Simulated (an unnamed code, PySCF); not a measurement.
Gas-phase reaction (SMILES): NB(N)O + Cl (HCl) → NB(N)Cl + O (H2O); hydrogen chloride cleaves one B-O bond, a model of a ligand-exchange step.

Geometries: B3LYP-D3(BJ)/def2-TZVP minima from the unnamed code, one conformer each, not searched for the lowest. Cores are frozen in the correlated levels unless marked. No spin-orbit coupling. No relativistic terms. CBS marks a two-point X^-3 extrapolation of the correlation energy; Hartree-Fock from the larger set. Thermal terms are rigid-rotor harmonic-oscillator values from B3LYP-D3(BJ) frequencies (unnamed code or PySCF) at 298.15 K and 1 atm. 1 Eh = 627.5095 kcal/mol.

```json
[
 {"species": "NB(N)O", "E, CCSD(T)/CBS(cc-pV(T+d)Z,cc-pV(Q+d)Z) (unnamed code) (Eh)": "-212.51342", "E, PBE0-D4/def2-TZVPD (unnamed code + dftd4) (Eh)": "-212.57931", "H - E (Eh)": "0.07821", "G - E (Eh)": "0.04321"},
 {"species": "Cl (HCl)", "E, CCSD(T)/CBS(cc-pV(T+d)Z,cc-pV(Q+d)Z) (unnamed code) (Eh)": "-460.37849", "E, PBE0-D4/def2-TZVPD (unnamed code + dftd4) (Eh)": "-460.66608", "H - E (Eh)": "0.01000", "G - E (Eh)": "-0.01120"},
 {"species": "NB(N)Cl", "E, CCSD(T)/CBS(cc-pV(T+d)Z,cc-pV(Q+d)Z) (unnamed code) (Eh)": "-596.51354", "E, PBE0-D4/def2-TZVPD (unnamed code + dftd4) (Eh)": "-596.86182", "H - E (Eh)": "0.06511", "G - E (Eh)": "0.03152"},
 {"species": "O (H2O)", "E, CCSD(T)/CBS(cc-pV(T+d)Z,cc-pV(Q+d)Z) (unnamed code) (Eh)": "-76.37426", "E, PBE0-D4/def2-TZVPD (unnamed code + dftd4) (Eh)": "-76.38102", "H - E (Eh)": "0.02495", "G - E (Eh)": "0.00353"}
]
```

Question: Work out ΔE and ΔH, ΔG, ΔS and the equilibrium constant at 298.15 K at the first level, then ΔH at the second.

Answer: 
1. ΔE = [(-596.51354) + (-76.37426)] - [(-212.51342) + (-460.37849)] = 0.00411 Eh = 2.6 kcal/mol at CCSD(T)/CBS(cc-pV(T+d)Z,cc-pV(Q+d)Z).
2. The terms H - E add up to 0.00185 Eh, so ΔH = (0.00411 + (0.00185))×627.5095 = 3.7 kcal/mol.
3. The terms G - E add up to 0.00304 Eh, so ΔG = 4.5 kcal/mol, and ΔS = (0.00185 - (0.00304))×627509.5/298.15 = -2.5 cal/(mol K).
4. log10 K = -ΔG/(RT ln 10) = -3.3, with RT ln 10 = 1.3642 kcal/mol.
5. At PBE0-D4/def2-TZVPD the same steps give ΔE = 1.6 and ΔH = 2.8 kcal/mol, a shift of -1.0 from the first level (taken before rounding).
6. These values are not checked against measurement here, since the tables used lack a sound gas-phase enthalpy of formation for at least one species.
